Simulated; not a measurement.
The numbers below are computed, except where a source is named.
Mt I, configuration [Rn] 5f14 6d7 7s2 (a chosen configuration; the ground configuration is not known). Code: a radial shooting solver on a logarithmic mesh with Libxc functionals. Model: Dirac Kohn-Sham, LDA (Slater exchange, Perdew-Wang correlation), spin-unpolarised, spherical densities, finite nucleus; open shells fill j = l - 1/2 first; Fermi nuclear charge, rms radius 6.02 fm (estimated from 0.836 A^(1/3) + 0.57 fm).

Spin-orbit splittings of the eigenvalues, e(l+1/2) - e(l-1/2), with zeta = 2 splitting/(2l+1) and mean radii in bohr:

| shell | occ. | splitting (eV) | zeta (eV) | <r> j=l-1/2 | <r> j=l+1/2 |
|---|---|---|---|---|---|
| 2p | 6 | 9286 | 6191 | 0.03321 | 0.04606 |
| 3p | 6 | 2230 | 1487 | 0.1039 | 0.1268 |
| 3d | 10 | 394.7 | 157.9 | 0.1082 | 0.1145 |
| 4p | 6 | 628.4 | 418.9 | 0.2364 | 0.2788 |
| 4d | 10 | 104.5 | 41.79 | 0.2705 | 0.2819 |
| 4f | 14 | 30.39 | 8.682 | 0.2616 | 0.2669 |
| 5p | 6 | 176.5 | 117.7 | 0.4880 | 0.5731 |
| 5d | 10 | 25.36 | 10.14 | 0.6108 | 0.6373 |
| 5f | 14 | 4.924 | 1.407 | 0.7684 | 0.7882 |
| 6p | 6 | 33.55 | 22.36 | 1.081 | 1.330 |
| 6d | 7 | 2.196 | 0.8786 | 1.897 | 2.087 |

The run behind this took 0.23 s of wall time on one thread (processor not recorded).
